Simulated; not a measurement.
Species: Fm XXXIX. Configuration: [Kr] 4d10 4f14 5s2.

Calculated with a radial shooting solver on a logarithmic mesh with Libxc functionals: Dirac Kohn-Sham, BLYP, spin-unpolarised, spherical densities, finite nucleus; Fermi nuclear charge, rms radius 5.89 fm (estimated from 0.836 A^(1/3) + 0.57 fm).

Energy parts (hartree):
part                       energy
total                 -34160.4993
kinetic                44135.0471
electron-nucleus      -87208.9681
Hartree                 9423.8243
exchange-correlation    -510.4026

Orbitals (lengths in bohr, moments of r in powers of bohr; r(90%) holds 90 % of the orbital's charge):
orbital  occ.  eigenvalue (hartree)  r(90%)
1s1/2       2             -5272.355  0.0225
2s1/2       2             -1055.784  0.0789
2p1/2       2             -1024.408  0.0677
2p3/2       4             -809.3081  0.0828
3s1/2       2             -307.5433   0.191
3p1/2       2             -292.8655   0.183
3p3/2       4             -242.0137   0.211
3d3/2       4             -218.9214   0.188
3d5/2       6             -209.1191   0.195
4s1/2       2             -114.3132   0.395
4p1/2       2             -107.4389   0.395
4p3/2       4             -93.25235   0.445
4d3/2       4             -82.39233   0.444
4d5/2       6             -79.82062   0.457
4f5/2       6             -65.60404   0.441
4f7/2       8             -64.86460   0.447
5s1/2       2             -56.67360   0.726
5p1/2       0             -53.59532   0.739
5p3/2       0             -48.76771   0.810
6s1/2       0             -34.48367    1.17

The highest occupied level is 5s1/2 at -1542.2 eV. Summed over all electrons, <r^2> = 4.216 bohr^2, which gives a Langevin (diamagnetic) susceptibility term of -3.34 x 10^-6 cm^3/mol. The density falls to 0.001 e/bohr^3 at r = 1.14 bohr.

Timing: the run behind this needed 0.11 s (wall time) on one thread (processor not recorded).
